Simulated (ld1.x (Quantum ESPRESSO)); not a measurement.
What the settings do to the PAW potential of boron

Base potential:

- Element: boron (B)
- Generator: ld1.x (Quantum ESPRESSO) 7.5
- Type: PAW
- Functional: LDA (PZ)
- Relativity: scalar-relativistic
- Frozen core: [He]
- Valence charge: 3
- Reference configuration: 2s2 2p1
- Partial waves: 2s (bound): rcut 1.00, rcutus 1.35 bohr; 2s channel at -0.2 Ry: rcut 1.00, rcutus 1.35 bohr; 2p (bound): rcut 1.95, rcutus 2.60 bohr; 2p channel at 0.45 Ry: rcut 1.95, rcutus 2.60 bohr
- Local potential: all-electron potential smoothed inside 2.05 bohr (lloc = -2)
- Core correction: Bessel-smoothed model core inside 0.80 bohr
- Augmentation charge: BESSEL, radius 0.85 bohr

All-electron outer shells of the reference configuration (LDA (PZ), scalar-relativistic, ld1.x):

```json
{"shell": "1s", "level (eV)": "-178.66", "outermost node (bohr)": "–", "outermost maximum (bohr)": "0.21"}
{"shell": "2s", "level (eV)": "-9.39", "outermost node (bohr)": "0.46", "outermost maximum (bohr)": "1.52"}
{"shell": "2p", "level (eV)": "-3.72", "outermost node (bohr)": "–", "outermost maximum (bohr)": "1.55"}
```

Cutoffs, loose and tight: the cutoffs (Ry, on a coarse ladder) from which the occupation-weighted sum of valence levels, in a spherical-Bessel basis at the reference potential, stays within 10 and 1 mRy of its value at 400 Ry. They do not see the model core or the augmentation charge, which bear on the density cutoff. Test errors are all-electron minus pseudo excitation energies from the reference, over the configurations 2s2 2p0; 2s1 2p0; 2s2 2p0.5; 2s2 2p1.3; 2s1 2p1; 2s0 2p3; 2s1 2p2 (two spin-polarised tests are not counted in the largest error). A dash means not determined; rows that change the core or the reference have their own tests.

```tsv
change	outcome	cutoff, loose	cutoff, tight	bound ghosts	largest test error (meV)
base	generated	12 Ry	21 Ry	none	test run stopped at test 1 of 9 (negative rho)
waves 2s (bound): rcut 0.84, rcutus 0.90 bohr; 2s channel at -0.2 Ry: rcut 0.84, rcutus 0.90 bohr	failed: new_paw_hamiltonian: negative rho	–	–	–	–
waves 2s (bound): rcut 0.94, rcutus 1.00 bohr; 2s channel at -0.2 Ry: rcut 0.94, rcutus 1.00 bohr	failed: new_paw_hamiltonian: negative rho	–	–	–	–
waves 2s (bound): rcut 1.00, rcutus 1.16 bohr; 2s channel at -0.2 Ry: rcut 1.00, rcutus 1.16 bohr	generated	21 Ry	30 Ry	none	-8.8
waves 2s (bound): rcut 1.00, rcutus 1.84 bohr; 2s channel at -0.2 Ry: rcut 1.00, rcutus 1.84 bohr	failed: new_paw_hamiltonian: negative rho	–	–	–	–
waves 2s (bound): rcut 1.00, rcutus 1.98 bohr; 2s channel at -0.2 Ry: rcut 1.00, rcutus 1.98 bohr	failed: new_paw_hamiltonian: negative rho	–	–	–	–
```

(1) What comes out with this change to the base: waves 2s (bound): rcut 1.00, rcutus 1.40 bohr; 2s channel at -0.2 Ry: rcut 1.00, rcutus 1.40 bohr?

(2) What comes out with this change to the base: waves 2s (bound): rcut 1.00, rcutus 1.52 bohr; 2s channel at -0.2 Ry: rcut 1.00, rcutus 1.52 bohr?

(3) What comes out with this change to the base: waves 2s (bound): rcut 1.00, rcutus 1.72 bohr; 2s channel at -0.2 Ry: rcut 1.00, rcutus 1.72 bohr?

Results:

(1) outcome: generated; cutoff, loose: 10 Ry; cutoff, tight: 18 Ry; bound ghosts: none; largest test error (meV): test run stopped at test 1 of 9 (negative rho).

(2) outcome: generated; cutoff, loose: 8 Ry; cutoff, tight: 12 Ry; bound ghosts: none; largest test error (meV): test run stopped at test 1 of 9 (negative rho).

(3) outcome: generated; cutoff, loose: 8 Ry; cutoff, tight: 10 Ry; bound ghosts: none; largest test error (meV): test run stopped at test 1 of 9 (negative rho).

Reading the sweep of the s radius (base included, trends over the rows without a ghost): The loose cutoff falls from 21 Ry at 1.16 to 8 Ry at 1.72 bohr. A larger radius leaves more room for a smooth pseudo-wave, so fewer plane waves are needed; a smaller one forces it to follow the all-electron wave where it bends sharply. The generation fails at 0.9, 1, 1.84, 1.98 bohr.

Run times: 9 timed runs behind this (4 unconverged or failed) lasted 0.11 to 1.2 s of wall time each (median 0.57 s), on one thread (processor not recorded).
